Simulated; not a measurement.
# Which method gave which barrier?

Saddle point of C2H9NSi, closed shell (C₂H₉NSi (CN(C)[SiH3]) → C₂H₅N (C=NC) + SiH₄; bonds formed: Si1–H5; bonds broken: Si1–N2, C4–H5), PBE0-D4/def2-TZVP structure:

```
13
angstrom
Si 0.6553 0.7223 1.1471
N 0.0415 -0.2328 -0.2849
C -0.7854 -1.4127 -0.2346
C 0.1041 0.5423 -1.3384
H 0.3245 1.9683 -0.0397
H -0.5766 1.2616 1.7884
H 2.0016 1.3466 1.3747
H 0.8890 -0.5435 1.9736
H -1.0671 -1.6120 0.7995
H -0.2585 -2.2909 -0.6184
H -1.6867 -1.2621 -0.8377
H 0.9864 1.1064 -1.5891
H -0.6282 0.4067 -2.1405
```

Program: an electronic-structure code. Basis: def2-TZVPP, with def2-QZVPP for the basis limit. Cores are frozen in the correlated methods. B3LYP uses VWN-RPA correlation. Extrapolation: Hartree–Fock as exp(−7.88 √X), correlation as X^−2.97. Four methods, as single points on the PBE0-D4 structures, gave these electronic barriers from the start structure: 3.146, 3.448, 3.779, 4.105 eV.

The methods were, in alphabetical order, B3LYP-D4, BHLYP-D4, HF, PBE-D4. Which gave which? (Judge from chemistry; the calculation decides.)

By the calculation: PBE-D4 3.146; B3LYP-D4 3.448; BHLYP-D4 3.779; HF 4.105 eV. For comparison, CCSD(T) at an estimated basis limit (MP2 extrapolated from triple and quadruple zeta, plus CCSD(T) − MP2 in triple zeta) gives 3.617 eV.

The T1 diagnostic stays at or below 0.021.

For scale, one of the runs: CCSD(T)/def2-TZVPP, 261 basis functions, launched by `dft run in.yaml --threads 4 --pin off --events-out ev --progress --plain --max-ram 9574MiB`. The run took 2.4 min on 4 CPU threads of an Arm Neoverse V1 (shared host), with 6.2 GiB of host memory at its peak.
